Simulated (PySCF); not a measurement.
Spectrum to structure. Method: PySCF 2.14.0, density-fitted response routines, TDDFT B3LYP/def2-SVPD, vertical, gas phase, core orbitals frozen in the response. Geometries: GFN2-xTB, one conformer each.

```tsv
state	E (eV)	f
S1	4.87	0.0003
S2	5.59	0.089
S3	5.63	0.0001
S4	5.95	0.054
S5	6.42	0.0007
S6	6.55	0.0032
S7	6.61	0.0007
S8	6.64	0.052
```

Orbital energies (eV): HOMO-3 -8.90, HOMO-2 -8.43, HOMO-1 -7.30, HOMO -7.25, LUMO -1.10, LUMO+1 -0.46, LUMO+2 0.33.

Question: Which structure fits? All have the formula C3H4N2OS.
A. `CSC1=NN=CO1`
B. `COc1nncs1`
C. `COC1=CSN=N1`

Answer: B. Its S1 lies at 4.87 eV; the nearest of the others has S1 at 5.38 eV. S1 is HOMO-1→LUMO (99%). Löwdin shares by element: HOMO nitrogen 34%, oxygen 22%, carbon 18% or more (atoms not listed hold the other 26%); LUMO carbon 40% or more, sulfur 24%, nitrogen 18% or more (atoms not listed hold the other 18%). At the same level the other candidates give, for their lowest levels:
- `CSc1nnco1`: 5.38 eV (f 0.000); 5.44 eV (f 0.236); 5.56 eV (f 0.000); 6.12 eV (f 0.026); 6.52 eV (f 0.076); T1 4.12 eV; HOMO -6.77, LUMO -0.82 eV
- `COc1csnn1`: 4.11 eV (f 0.001); 4.67 eV (f 0.042); 5.36 eV (f 0.002); 5.71 eV (f 0.036); 6.46 eV (f 0.004); T1 3.20 eV; HOMO -6.93, LUMO -1.82 eV

The values belong to the conformer `[CH3:1][O:2][c:3]1[n:4][n:5][cH:6][s:7]1`: C1–O2–C3–N4 0°.
Triplets come from the Tamm–Dancoff approximation.

Run times: 3 timed runs behind this (TDDFT B3LYP/def2-SVPD; inputs of 11 atoms) took 22 to 41 s of wall time each, on one thread of Arm Neoverse V1 (where recorded). Some hosts were shared with other jobs, which can slow a run.
